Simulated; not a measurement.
Results of a calculation; reference values are marked as such.
Question: These are the eigenvalues of the occupied orbitals of an atom or ion with whole-number occupations (eV). Code: a radial shooting solver on a logarithmic mesh with Libxc functionals. Model: scalar-relativistic Kohn-Sham, exchange-only LDA, spin-unpolarised, spherical densities, finite nucleus; Fermi nuclear charge, rms radius of each element as measured or else 0.836 A^(1/3) + 0.57 fm.

orbital  eigenvalue
1s        -112808.9
2s        -21012.28
2p        -17542.36
3s        -5288.570
3p        -4322.074
3d        -3464.812
4s        -1340.464
4p        -1024.365
4d        -700.2414
4f        -354.6451
5s        -299.9427
5p        -202.5805
5d         -98.9044
6s         -51.7565
6p         -28.4190
7s          -8.9956
5f          -8.3170

Which element is it, and in what charge state? The configuration may be excited.

Answer: Z = 91, protactinium, charge +1: Pa+ in [Rn] 5f2 7s2. The list shows which subshells hold electrons but not how many an open one holds; the 1s level, -4145.7 hartree, gives Z - s = 91.1 by -(Z - s)^2/2, which with screening and relativity narrows Z to a few neighbours, and the depths of the outer levels then fix element, charge and occupations together.

Time and hardware: the run behind this took 0.18 s on one thread (processor not recorded).
